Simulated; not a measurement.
C₂H₆AlN⁺, that is Al(CNMe)H3 with one electron fewer. The state is a doublet with charge 1. Geometry r2SCAN-D4/def2-SVP; atoms count from 1.

```xyz
10

Al    0.702   -0.934    2.000
C     0.114   -0.021    0.263
N    -0.213    0.510   -0.713
C    -0.609    1.164   -1.903
H    -1.697    1.062   -2.022
H    -0.087    0.703   -2.754
H    -0.337    2.228   -1.828
H     2.244   -1.279    1.879
H     0.316   -2.725    1.993
H    -0.431   -0.708    3.085
```

**Question.** Estimate the Mulliken populations from the PBE0/def2-TZVP orbitals of the program.

**Answer.** 
| atom | charge (e) | spin (α − β) |
| --- | --- | --- |
| Al1 | 0.35 | 0.18 |
| C2 | -0.10 | -0.01 |
| N3 | 0.16 | 0.01 |
| C4 | -0.27 | 0.00 |
| H5 | 0.21 | 0.00 |
| H6 | 0.21 | 0.00 |
| H7 | 0.21 | 0.00 |
| H8 | 0.01 | 0.08 |
| H9 | 0.19 | 0.65 |
| H10 | 0.01 | 0.08 |
Mulliken values and Mayer orders depend strongly on the basis.

**Question.** Where does the spin sit?

**Answer.** Summed by element: Al 0.18, C -0.01, N 0.01, H 0.82, of 1 unpaired in all. Largest on single atoms: H9 0.65, Al1 0.18, H8 0.08.

**Question.** And the Mayer bond orders between bonded heavy atoms (over 0.3)?

**Answer.** Al1–C2 0.68 (2.05 Å); C2–N3 2.65 (1.16 Å); N3–C4 0.89 (1.41 Å).
